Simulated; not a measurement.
A set of 12 reactions (group exchange), with CCSD(T)/CBS values in kJ/mol:

```
                                                                   reaction     ΔE
                      `CB(N)[SiH2]C#N` + `CSCF` → `N#C[SiH2]CF` + `CSB(C)N`  -80.1
                         `C#CCCC` + `CO[SiH2]Cl` → `C#C[SiH](Cl)OC` + `CCC`  -61.7
                    `[NH2][GaH][AlH2]` + CH₄ → `[CH3][GaH][NH2]` + `[AlH3]`   36.3
                                `ClCCl` + `C[SiH2]F` → `C[SiH](F)CCl` + HCl  -75.2
  `C[SiH2][NH][AlH2]` + `F[SiH](F)F` → `C[SiH2][Si](F)(F)F` + `[NH2][AlH2]`   67.2
                            `NB[SiH2][SiH3]` + `C=C` → `C=C[SiH2]BN` + SiH₄   10.1
              `F[SiH2][SiH2]S` + `CC(=S)CF` → `FCC(=S)[SiH2]S` + `C[SiH2]F`  -39.5
         `C[O][Ga]([NH2])[NH2]` + `BN=C` → `BN=CC` + `[NH2][Ga]([NH2])[OH]`  -87.0
              `C=C[SiH2][SiH3]` + `C#CC=O` → `C#CC(=O)[SiH3]` + `C=C[SiH3]`   18.3
                    `ClC[SiH2][GeH3]` + SiH₄ → `[SiH3][SiH2][GeH3]` + `CCl`  -16.4
`NC[SiH2]Cl` + `C[CH2][Al]([NH2])[OH]` → `[NH2][Al]([OH])[SiH2]Cl` + `CCCN`    9.3
             `C[SiH2][NH][AlH2]` + `OBCl` → `C[SiH2]B(O)Cl` + `[NH2][AlH2]`   82.5
```

Calculated with an electronic-structure code (gas phase, PBE0-D4/def2-TZVP geometries, no zero-point term in ΔE). CCSD(T)/CBS adds triple-zeta CCSD(T) − MP2 to the extrapolated MP2 energy (def2 sets, frozen cores). This one scheme is used for every species. DFT in def2-TZVPP. B3LYP here is the variant with VWN-RPA as its local correlation; programs differ in this. For Ga, Ge outer-core shells are correlated without core-valence functions, which leaves a few kJ/mol of doubt a bond. Scalar relativity is left out up to krypton. Each species was taken in one conformer, which may not be the lowest.

Problem. Give the mean, mean absolute and largest difference (level minus CCSD(T)/CBS, kJ/mol) for: r2SCAN-D4, B3LYP-D4, ωB97X-V, ωB97M-V, PBE, r2SCAN, PBE0, B3LYP, MP2/def2-TZVPP, CCSD/def2-TZVPP, HF/def2-QZVPP, MP2/def2-QZVPP, HF/CBS(def2), MP2/CBS(def2). (Estimate.)

Solution. The program gave:
| level | mean | mean absolute | largest |
| --- | --- | --- | --- |
| r2SCAN-D4 | 0.5 | 3.9 | -9.1 |
| B3LYP-D4 | 1.3 | 3.5 | -8.8 |
| ωB97X-V | 1.1 | 3.6 | 8.8 |
| ωB97M-V | 0.5 | 2.5 | 8.0 |
| PBE | 1.1 | 12.2 | -25.9 |
| r2SCAN | 0.6 | 4.2 | -9.1 |
| PBE0 | 1.3 | 9.3 | -16.9 |
| B3LYP | 2.3 | 5.3 | 10.7 |
| MP2/def2-TZVPP | -0.8 | 5.6 | 10.5 |
| CCSD/def2-TZVPP | 0.9 | 2.0 | 4.3 |
| HF/def2-QZVPP | 4.5 | 8.3 | 17.8 |
| MP2/def2-QZVPP | -0.9 | 5.9 | 9.9 |
| HF/CBS(def2) | 4.6 | 8.4 | 18.0 |
| MP2/CBS(def2) | -1.1 | 5.9 | -9.4 |

The largest T1 diagnostic in the set is 0.016, for `BN=C` (customary mark 0.02).

CCSD(T)/CBS is a level of theory with its own doubt, and the functionals carry their triple-zeta basis error, so these figures describe this set and don't rank the functionals.

Wall times of runs on species here (2 to 13 atoms): PBE0-D4/def2-TZVPP single point (44 runs), 0.2 to 14 s each on 2 to 4 threads, plus one NVIDIA H100 GPU for one of the runs; r2SCAN-D4/def2-TZVPP single point (44 runs), 0.6 to 17 s each on 2 to 4 threads, plus one NVIDIA H100 GPU for one of the runs; B97M-V/def2-TZVPP single point (33 runs), 0.7 to 24 s each on 2 to 4 threads, plus one NVIDIA H100 GPU for one of the runs; CCSD(T)/def2-QZVPP single point (9 runs), 0.95 s to 4.8 min each on 2 to 4 threads, plus one NVIDIA H100 GPU for one of the runs; MP2/def2-QZVPP single point (35 runs), 6.5 to 75 s each on 2 to 4 threads, plus one NVIDIA H100 GPU for one of the runs; PBE0-D4/def2-TZVP vibrational analysis (33 runs), 1.5 s to 8.5 min each on 2 to 4 threads. They ran on various AMD EPYC, Arm Neoverse and Intel Xeon processors (where recorded). Some hosts and some GPUs were shared with other jobs. The program was a development build.
